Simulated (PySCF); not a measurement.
Species: C₄H₅NOS.
Structure used (PBE0-D3(BJ)/def2-SVP), in Å, numbered top down from 1:
```
atom  x, y, z in Å
O1    -2.0725    0.7567   -0.1987
C2    -1.2809   -0.2727    0.3201
C3     0.1886   -0.0625    0.0920
C4     1.1909   -1.0780    0.0635
N5     2.4287   -0.6894   -0.1329
S6     2.4618    0.9563   -0.3059
C7     0.7789    1.1630   -0.1082
H8    -1.9084    0.8027   -1.1473
H9    -1.5713   -1.2685   -0.0711
H10   -1.4841   -0.3004    1.4042
H11    0.9917   -2.1475    0.1905
H12    0.2844    2.1340   -0.1368
```

Method used: core-valence-separated Tamm–Dancoff BHandHLYP/aug-pcX-1 (pcseg-1 on H, def2-SVPD on S) in PySCF, non-relativistic, gas phase, PBE0-D3(BJ)/def2-SVP geometry. Absolute energies from this functional tend to lie a few eV below measured edges; no shift was applied.

The lowest roots of each edge with f over 0.003 (five at most, numbered afresh; weaker and dark ones are left out), with transition dipoles (au) in the frame of the coordinates:

| root | edge | E (eV) | μx | μy | μz |
| --- | --- | --- | --- | --- | --- |
| 1 | C | 283.16 | 0.0129 | 0.0100 | 0.0903 |
| 2 | C | 283.46 | -0.0084 | -0.0072 | -0.0702 |
| 3 | C | 283.53 | -0.0137 | -0.0097 | -0.1057 |
| 4 | C | 285.55 | -0.0065 | -0.0049 | -0.0414 |
| 5 | C | 286.42 | -0.0591 | -0.0112 | 0.0088 |
| 6 | N | 396.92 | 0.0100 | 0.0074 | 0.0748 |
| 7 | N | 399.34 | -0.0069 | -0.0658 | 0.0078 |
| 8 | N | 402.16 | -0.0114 | 0.0212 | -0.0021 |
| 9 | O | 532.29 | 0.0093 | -0.0035 | -0.0378 |
| 10 | O | 533.52 | 0.0115 | -0.0197 | 0.0188 |
| 11 | O | 534.42 | -0.0177 | 0.0222 | -0.0041 |
| 12 | O | 534.62 | -0.0028 | 0.0078 | -0.0213 |
| 13 | O | 534.89 | 0.0023 | 0.0243 | -0.0023 |

Q: What are the oscillator strengths?

A: f = (2/3) ΔE |μ|², with ΔE in hartree (27.2114 eV):

```csv
root,ΔE (Eh),|μ|² (au),f,core hole on
1,10.4060,0.008421,0.058,C7
2,10.4168,0.005050,0.035,C3
3,10.4197,0.011454,0.080,C4
4,10.4937,0.001780,0.012,C3
5,10.5259,0.003696,0.026,C7
6,14.5866,0.005750,0.056,N5
7,14.6756,0.004438,0.043,N5
8,14.7792,0.000584,0.006,N5
9,19.5612,0.001528,0.020,O1
10,19.6067,0.000874,0.011,O1
11,19.6397,0.000823,0.011,O1
12,19.6468,0.000522,0.007,O1
13,19.6569,0.000601,0.008,O1
```

Q: Molecules are fixed in this frame and the field points along x. What effective strengths 3 f cos²θ do the roots have (θ between field and μ)?

A: root 1 (C7): 0.003, root 2 (C3): 0.001, root 3 (C4): 0.004, root 4 (C3): 0.001, root 5 (C7): 0.073, root 6 (N5): 0.003, root 7 (N5): 0.001, root 8 (N5): 0.004, root 9 (O1): 0.003, root 10 (O1): 0.005, root 11 (O1): 0.012, root 12 (O1): 0.000, root 13 (O1): 0.000. Root 5 is the strongest. Averaged over all orientations cos²θ is 1/3, which gives f back.

One conformer stands for the species.

Timing: the PySCF run behind this (12 atoms in its input) took 25 s (wall time) on one thread (processor not recorded).
